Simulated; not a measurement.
The gradient vanishes at this geometry of B2H2 (point group D∞h).

```xyz
4

B     -0.7149    -0.0023    -0.2686
B      0.7149     0.0020     0.2686
H     -1.8192    -0.0052    -0.6835
H      1.8192     0.0054     0.6834
```
Charge 0, spin multiplicity 1.

A frequency calculation with r2SCAN/6-31G, unrestricted follows. What does it show?

Minimum. Modes (cm⁻¹): 611, 611, 614, 614, 1264, 2800, 2847. At this level the state lies 25.10 kJ/mol above the end found at multiplicity 3. With <S²> = 1.00, this M_S = 0 solution mixes singlet and triplet and is not a pure singlet.
